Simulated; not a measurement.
Reaction (ligand exchange at the Si–C bond): `N=C[SiH2][GeH2][F]` + `BO` → `BO[SiH2][GeH2][F]` + `C=N`

Program: an electronic-structure code. Geometries: PBE0-D4/def2-TZVP. ΔE: electronic, gas phase. CBS: MP2 limit from def2 TZ/QZ plus the TZ coupled-cluster correction, frozen cores. This one scheme is used for every species. Functionals use def2-TZVPP. B3LYP here is the variant with VWN-RPA as its local correlation; programs differ in this. For Ge outer-core shells are correlated without core-valence functions, which leaves a few kJ/mol of doubt a bond. Scalar relativity is left out up to krypton. Each species was taken in one conformer, which may not be the lowest.

`N=C[SiH2][GeH2][F]`:

Z-matrix (Å, degrees):
```
Si
C 1 1.900
Ge 1 2.389 2 108.4
H 1 1.488 2 110.7 3 120.3
H 1 1.488 2 110.1 3 -120.0
N 2 1.267 1 127.1 3 25.9
H 2 1.098 1 116.8 3 -155.1
F 3 1.761 1 103.9 2 -39.6
H 3 1.538 1 116.2 2 -154.9
H 3 1.538 1 114.6 2 74.3
H 6 1.023 2 112.5 1 -1.1
```

`BO`:

Cartesian coordinates in Å:
```
B 0.207 0.173 -0.323
O -0.860 -0.103 0.453
H 0.017 0.877 -1.272
H 1.290 -0.276 -0.059
H -0.654 -0.670 1.200
```

`BO[SiH2][GeH2][F]`:

```xyz
11

B    -0.682   -2.252    0.156
O    -0.792   -0.982    0.600
Si   -0.846    0.465   -0.207
Ge    1.218    1.602    0.190
F     2.454    0.558   -0.483
H    -0.658   -2.475   -1.025
H    -0.618   -3.126    0.973
H    -1.978    1.253    0.341
H    -1.038    0.243   -1.664
H     1.586    1.771    1.674
H     1.354    2.943   -0.554
```

`C=N`:

Z-matrix (Å, degrees):
```
C
N 1 1.261
H 1 1.096 2 124.9
H 1 1.092 2 118.8 3 -180.0
H 2 1.021 1 111.0 3 -0.0
```

| level | ΔE (kJ/mol) | difference from CCSD(T)/CBS |
| --- | --- | --- |
| PBE-D4 | -66.2 | 18.8 |
| r2SCAN-D4 | -79.7 | 5.3 |
| PBE0-D4 | -74.6 | 10.4 |
| B3LYP-D4 | -84.7 | 0.3 |
| ωB97X-V | -84.6 | 0.4 |
| ωB97M-V | -83.1 | 1.9 |
| B2PLYP | -88.3 | -3.3 |
| PBE | -68.0 | 17.0 |
| r2SCAN | -80.1 | 4.9 |
| PBE0 | -76.1 | 8.9 |
| B3LYP | -87.7 | -2.7 |
| HF/def2-TZVPP | -112.8 | -27.8 |
| MP2/def2-TZVPP | -86.4 | -1.4 |
| SCS-MP2/def2-TZVPP | -91.5 | -6.5 |
| CCSD/def2-TZVPP | -89.3 | -4.3 |
| CCSD(T)/def2-TZVPP | -84.3 | 0.7 |
| HF/def2-QZVPP | -114.8 | -29.8 |
| MP2/def2-QZVPP | -87.6 | -2.6 |
| SCS-MP2/def2-QZVPP | -92.5 | -7.5 |
| HF/CBS(def2) | -115.1 | -30.1 |
| MP2/CBS(def2) | -87.1 | -2.1 |
| CCSD/CBS(def2) | -90.0 | -5.0 |
| CCSD(T)/CBS | -85.0 | 0 |

Largest T1 diagnostic among the species: 0.014.

In def2-TZVPP, CCSD(T) changes the Hartree–Fock value by +28.5 kJ/mol (the triples alone add +5.1 kJ/mol) and MP2 changes it by +26.3 kJ/mol. From PBE to PBE0 (25 % exact exchange), in def2-TZVPP and without D4, ΔE moves by −8.2 kJ/mol.

CCSD(T)/CBS has its own doubt, a few kJ/mol and more with outer-core shells, so smaller differences from it don't rank the levels.

Wall-clock times of runs on species here (5 to 11 atoms): PBE0-D4/def2-TZVPP single point (4 runs), 0.65 to 4.6 s each on 2 to 4 threads; B3LYP-D4/def2-TZVPP single point (4 runs), 0.85 to 7 s each on 2 to 4 threads; B97M-V/def2-TZVPP single point (3 runs), 2.5 to 4.8 s each on 2 to 4 threads; PBE0-D4/def2-TZVP vibrational analysis (3 runs), 11 s to 1.9 min each on 2 to 4 threads; MP2/def2-QZVPP single point (2 runs), 21 to 35 s each on 4 threads; CCSD(T)/def2-TZVPP single point (4 runs), 2.5 s to 6.1 min each on 2 to 4 threads. They ran on Arm Neoverse V1 or Intel Xeon 6975P-C (where recorded). Some hosts were shared, so the times are rough. The program was a development build.
